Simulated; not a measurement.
All-electron atom: H in 2s1 (not the ground configuration).

Method: non-relativistic Kohn-Sham, RPBE, spin-unpolarised, spherical densities, point nucleus; without spin polarisation the odd electron is poorly described; computed with a radial shooting solver on a logarithmic mesh with Libxc functionals.

Energy parts (eV):
part                  energy
total                 -3.525
kinetic                3.385
electron-nucleus      -6.791
Hartree                2.113
exchange-correlation  -2.232

Orbitals (lengths in bohr, moments of r in powers of bohr; <r^-3> diverges for s and p1/2; r(90%) holds 90 % of the orbital's charge):
| orbital | occ. | eigenvalue (eV) | r(90%) | <r^-3> |
|---|---|---|---|---|
| 2s | 1 | -2.0299 | 8.78 | - |

The highest occupied level is 2s at -2.030 eV. Summed over all electrons, <r^2> = 39.17 bohr^2, which gives a Langevin (diamagnetic) susceptibility term of -31 x 10^-6 cm^3/mol. The electron density at the nucleus is 0.04124 e/bohr^3. Virial ratio -V/T = 2.04154. The density falls to 0.001 e/bohr^3 at r = 1.28 bohr.

The calculation behind this needed 0.03 s (wall time) on one thread (processor not recorded).
